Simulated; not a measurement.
One group Y is varied and pulled off as a radical: Y-SnCl3. Isolated molecules, 0 K electronic values unless said otherwise. Each species was relaxed from one start; no search for lower structures was made at this level. In the def2 sets, heavy atoms carry core potentials. Strings in code marks are SMILES.

Calculation: B3LYP-D3(BJ)/def2-TZVP // PBE0-D3(BJ)/def2-SVP. All candidates: neutral, multiplicity 1. B3LYP has the VWN-RPA correlation part, as in Gaussian.

```json
{
  "dipole_moment": "4.43 D",
  "vertical ionisation energy (Delta-SCF)": "9.71 eV",
  "HOMO": "-7.98 eV"
}
```

Question: Identify which member has these values.
(A) `C[C](C)(C)[Sn]([Cl])([Cl])[Cl]`
(B) `[CH3][Sn]([Cl])([Cl])[Cl]`
(C) `C[CH](C)[Sn]([Cl])([Cl])[Cl]`
(D) `C[CH2][Sn]([Cl])([Cl])[Cl]`

Answer: A, `C[C](C)(C)[Sn]([Cl])([Cl])[Cl]`. The others give `[CH3][Sn]([Cl])([Cl])[Cl]`: 3.49 D, 10.78 eV, -8.83 eV; `C[CH2][Sn]([Cl])([Cl])[Cl]`: 3.92 D, 10.36 eV, -8.50 eV; `C[CH](C)[Sn]([Cl])([Cl])[Cl]`: 4.22 D, 10.00 eV, -8.21 eV
